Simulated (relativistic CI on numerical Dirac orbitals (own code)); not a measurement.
Radial Dirac CI calculation of Rg⁶²⁺: levels, rates and radial parameters.

Command:

```sh
python run_levels.py task.json out
```

Input:

```
atom Rg  Z=111  charge=62  electrons=49
nucleus A=282  rms_radius_fm=6.0522
hamiltonian dirac-coulomb  breit=on  qed=on  c_scale=1
orbitals kli  potential=per-configuration
slater_scale 1
correlation none
mixing on
configurations
  [Kr] 4d10 4f3
  [Kr] 4d9 4f4
  [Kr] 4d8 4f5
  [Kr] 4d10 4f2 5s
  [Ar] 3d10 4s2 4p5 4d10 4f4
  [Kr] 4d10 4f2 5p
  [Kr] 4d10 4f 5s2
  [Ar] 3d10 4s2 4p4 4d10 4f5
  [Ar] 3d10 4s 4p6 4d10 4f4
  [Kr] 4d9 4f3 5s
  [Ar] 3d10 4s2 4p5 4d9 4f5
  [Kr] 4d10 4f 5s 5p
  [Kr] 4d10 4f2 5d
  [Kr] 4d9 4f2 5s2
  [Kr] 4d10 4f 5s 5d
  [Kr] 4d10 4f 5p2
  [Kr] 4d10 4f2 5f
  [Kr] 4d9 4f2 5s 5p
  [Kr] 4d10 4f2 5g
  [Kr] 4d10 4f 5p 5d
  [Ar] 3d10 4s2 4p5 4d10 4f3 5s
  [Kr] 4d10 4f2 6s
  [Ar] 3d10 4s2 4p5 4d10 4f2 5s2
  [Kr] 4d10 4f 5d2
  [Ar] 3d10 4s2 4p5 4d10 4f2 5s 5p
  [Ar] 3d10 4s 4p6 4d10 4f2 5s2
  [Kr] 4d10 4f2 7s
  [Ar] 3d10 4p6 4d10 4f3 5s2
end
```

Hardware: one thread of Neoverse-V2, on a shared host. Rates were computed among at most 200 levels.

How large is the problem, and how long does it take?

27977 determinants at the lowest M give 27977 levels; 207 SCF iterations in all; about 430 s of CPU and 2.3 GiB at the peak.
